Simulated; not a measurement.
Consider the ligand exchange at the Si–N bond: `CO[SiH](N)O[SiH3]` + HBr → `CO[SiH](Br)O[SiH3]` + NH₃.

Program: an electronic-structure code. Geometries: PBE0-D4/def2-TZVP. ΔE: electronic, gas phase. CBS: MP2 limit from def2 TZ/QZ plus the TZ coupled-cluster correction, frozen cores. This one scheme is used for every species. For Br outer-core shells are correlated without core-valence functions, which leaves a few kJ/mol of doubt a bond. Scalar relativity is left out up to krypton. Each species was taken in one conformer, which may not be the lowest.

`CO[SiH](N)O[SiH3]`:

Cartesian coordinates in Å:
```
C 1.760 0.487 -1.133
O 0.641 1.222 -0.685
Si -0.249 0.838 0.627
N 0.737 0.612 1.995
O -1.037 -0.584 0.463
Si -1.940 -1.461 -0.578
H 2.370 1.139 -1.761
H 1.445 -0.375 -1.730
H 2.369 0.131 -0.296
H -1.227 1.944 0.703
H 1.270 1.364 2.399
H 0.511 -0.098 2.671
H -2.447 -2.656 0.141
H -1.114 -1.899 -1.735
H -3.090 -0.664 -1.081
```

HBr:

```xyz
2

Br    0.395    0.013   -0.590
H    -0.395   -0.013    0.590
```

`CO[SiH](Br)O[SiH3]`:

Z-matrix (Å, degrees):
```
C
O 1 1.412
H 1 1.094 2 111.0
H 1 1.095 2 111.4 3 -121.5
H 1 1.090 2 107.9 3 119.3
Si 2 1.620 1 126.0 3 61.6
O 6 1.609 2 108.3 1 -174.5
Br 6 2.227 2 109.1 1 -54.8
H 6 1.473 2 112.5 1 64.1
Si 7 1.647 6 143.7 2 71.7
H 10 1.484 7 110.3 6 -25.8
H 10 1.483 7 109.2 6 94.9
H 10 1.482 7 107.6 6 -145.9
```

NH₃:

```xyz
4

N    -0.031   -0.159    0.231
H     0.931    0.129    0.098
H    -0.311   -0.654   -0.607
H    -0.589    0.684    0.279
```

```csv
species,CCSD(T)/CBS(def2) energy (Eh)
`CO[SiH](N)O[SiH3]`,-826.84214
HBr,-2573.91920
`CO[SiH](Br)O[SiH3]`,-3344.26761
NH₃,-56.50880
```

**Question.** Work out ΔE.

**Answer.** ΔE = (-3344.26761) + (-56.50880) − (-826.84214) − (-2573.91920) = -0.01507 Eh = -9.5 kcal/mol.

Largest T1 diagnostic among the species: 0.011.

Wall-clock times of runs on species here (2 to 15 atoms): PBE0-D4/def2-TZVP vibrational analysis (2 runs), 3.5 to 7.5 s each on 2 threads; PBE0-D4/def2-TZVP relaxation (4 runs), 2.4 to 98 s each on 2 threads, plus one NVIDIA H100 GPU for 2 of the runs. The processor was AMD EPYC 7R13. The hosts and some GPUs were shared, so the times are rough. The program was a development build.
